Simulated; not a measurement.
Results of a calculation; reference values are marked as such.
Species: Cm74+. Configuration: [Ar] 3d4 (the NIST ground configuration). Code: a radial shooting solver on a logarithmic mesh with Libxc functionals. Model: scalar-relativistic Kohn-Sham, BLYP, spin-polarised, spherical densities, finite nucleus; open shells are filled with parallel spins first (spin-orbit coupling, left out, can overturn this in heavy ions); Fermi nuclear charge, rms radius 5.8153 fm.

Radial electron density D(r) = 4 pi r^2 rho(r):

r (bohr)  D(r) (e/bohr)  spin D(r)
0.001319          38.41   -0.00145
0.001676          50.51   -0.00187
0.002114          64.60   -0.00235
0.002666          80.76   -0.00287
0.003362          98.15   -0.00336
0.00424           115.2   -0.00374
0.005348          129.4   -0.00378
0.006744          138.3   -0.00292
0.008505          139.5   0.000480
0.01073           133.5     0.0117
0.01363           124.3     0.0494
0.0172            121.1      0.162
0.02169           131.4      0.481
0.02735           154.8       1.32
0.03449           176.2       3.30
0.04349           173.7       7.40
0.05485           141.7       14.5
0.06917           106.1       24.3
0.08724           98.88       33.1
0.1109            111.0       35.1
0.1399            98.39       26.9
0.1764            55.28       13.8
0.2224            17.51       4.31
0.2805            2.778      0.721
0.3538           0.1905     0.0549
0.4461         0.004779    0.00159

D(r) has 3 maxima, at r = 0.00785, 0.0383, 0.115 bohr, and minima at 0.0164, 0.0812 bohr, inside which lie 1.84, 10.86 electrons.

The calculation behind this needed 0.15 s on one thread (processor not recorded).
